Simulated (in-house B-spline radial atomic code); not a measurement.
Ts²⁺. Computed with a B-spline radial atomic code. Model: all-electron spherical atom, spin shells full or empty, radial basis limit, no spin-orbit coupling, Breit or QED, empty-state partial waves extrapolated as (l+1/2)^-4, RPA, G0W0 and static COHSEX of the highest shell as one setting changes (uncorrelated shells keep exact exchange).

Configuration taken from the isoelectronic series.

Empty levels are discrete states of a finite basis, so the steps are uneven.

Without the two-electron picture change, core correlation of heavy ions comes too large.

Given: element Ts; charge 2; filled core Rn; hamiltonian one-electron scalar X2C; mean-field start Hartree-Fock; highest l of empty states 9; nuclear rms radius 6.1289 fm; lowest nl shells left uncorrelated 15; highest mean-field shell 7p up; box radius 17.55 bohr.

Shell: 5f 7 7, 6d 5 5, 7s 1 1, 7p 3 0 (electrons up and down).

```
highest empty level kept (hartree)  RPA correlation energy (hartree)  G0W0 level (eV)  G0W0 minus most complete (meV)  COHSEX level (eV)  linearised minus solved G0W0 (meV)
                                 3                           -0.4719          -26.917                           404.8            -27.545                                   0
                                 6                                 ?                ?                               ?                  ?                                   ?
                              10.5                          -0.75453          -27.212                           110.4            -28.201                                -0.1
                                18                          -0.85836          -27.282                              40            -28.376                                -0.1
                                30                          -0.91321          -27.302                            20.1             -28.43                                -0.1
                                54                          -0.94688          -27.315                             7.1            -28.468                                -0.1
                                90                           -0.9559           -27.32                             2.3            -28.481                                -0.1
                               180                          -0.95879          -27.321                             0.6            -28.487                                -0.1
                               360                                 ?                ?                               ?                  ?                                   ?
                               750                          -0.95977          -27.322                             0.1             -28.49                                -0.1
                              1800                          -0.95987          -27.322                               0             -28.49                                -0.1
                              6000                          -0.95989          -27.322                               0             -28.49                                -0.1
```

Problem. What follows for highest empty level kept = 360?

Solution. RPA correlation energy -0.95954 hartree; G0W0 level -27.322 eV; G0W0 minus most complete 0.2 meV; COHSEX level -28.489 eV; linearised minus solved G0W0 -0.1 meV.

Problem. What follows for highest empty level kept = 6?

Solution. RPA correlation energy -0.62326 hartree; G0W0 level -27.111 eV; G0W0 minus most complete 211.3 meV; COHSEX level -27.967 eV; linearised minus solved G0W0 -0.1 meV.

Run times: 12 timed runs behind this took 1.6 to 2.1 s of wall time each (median 2 s), on one thread of Arm Neoverse V1. The hosts were shared with other jobs.
